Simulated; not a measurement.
Polarisability of the astatine ion At3+, [Hg] 6p2, at imaginary frequency. Method: scalar-relativistic Kohn-Sham, LB94 model potential, spin-polarised, spherical densities, finite nucleus; open shells are filled with parallel spins first (spin-orbit coupling, left out, can overturn this in heavy ions); Fermi nuclear charge, rms radius 5.5391 fm; computed with a radial shooting solver on a logarithmic mesh with Libxc functionals. Response by self-consistent Sternheimer equations with the Hartree and adiabatic LDA kernel, the relativistic mass of each level held fixed and spin-orbit coupling left out.

w (hartree)  alpha1(iw) (bohr^3)
0.00266                    10.70
0.0143                     10.70
0.0360                     10.67
0.0697                     10.60
0.118                      10.41
0.186                      10.02
0.280                      9.303
0.413                      8.143
0.605                      6.577
0.892                      4.852
1.35                       3.284
2.12                       2.022
3.59                       1.058
6.94                      0.4108
17.5                     0.09938

Static values: alpha1 = 10.70 bohr^3 (1.586 angstrom^3; uncoupled 17.70). C6 = 73.33, triple-dipole C9 = 541.9 atomic units. One-pole (London) frequency 4 C6 / (3 alpha1^2) = 0.854 hartree, against 1.430 for minus the highest occupied eigenvalue.

Run time: the calculation behind this took 1.7 s on one thread (processor not recorded).
